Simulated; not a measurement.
Values are calculated unless marked as measured or tabulated.
Ga II, configuration [Ar] 3d10 4s2 (the NIST ground configuration). Level of theory: scalar-relativistic Kohn-Sham, BLYP, spin-polarised, spherical densities, point nucleus (a radial shooting solver on a logarithmic mesh with Libxc functionals).

Unscreened Slater integrals over Kohn-Sham orbitals (cm^-1). They are taken over the spin-up orbitals. Empty in this configuration: 4p.

\begin{tabular}{lr}
integral & value \\ \hline
F0(4s,4s) & 89395 \\
F0(4s,3d) & 114040 \\
G2(4s,3d) & 11936 \\
F0(4s,3p) & 115910 \\
G1(4s,3p) & 6521.3 \\
F0(4s,3s) & 116250 \\
G0(4s,3s) & 4721.5 \\
F0(4s,4p) & 77258 \\
G1(4s,4p) & 49009 \\
F0(3d,3d) & 253550 \\
F2(3d,3d) & 116300 \\
F4(3d,3d) & 72165 \\
F0(3d,3p) & 270670 \\
F2(3d,3p) & 127030 \\
G1(3d,3p) & 156390 \\
G3(3d,3p) & 94967 \\
F0(3d,3s) & 275420 \\
G2(3d,3s) & 118500 \\
F0(3d,4p) & 90717 \\
F2(3d,4p) & 16937 \\
G1(3d,4p) & 6835.9 \\
G3(3d,4p) & 5611.8 \\
F0(3p,3p) & 292230 \\
F2(3p,3p) & 145720 \\
F0(3p,3s) & 297530 \\
G1(3p,3s) & 196580 \\
F0(3p,4p) & 91706 \\
F2(3p,4p) & 13747 \\
G0(3p,4p) & 3192.6 \\
G2(3p,4p) & 3597.1 \\
F0(3s,3s) & 303330 \\
F0(3s,4p) & 91887 \\
G1(3s,4p) & 3568.5 \\
F0(4p,4p) & 69220 \\
F2(4p,4p) & 35747 \\
\end{tabular}

Run time: the run behind this took 0.16 s (wall time) on one thread (processor not recorded).
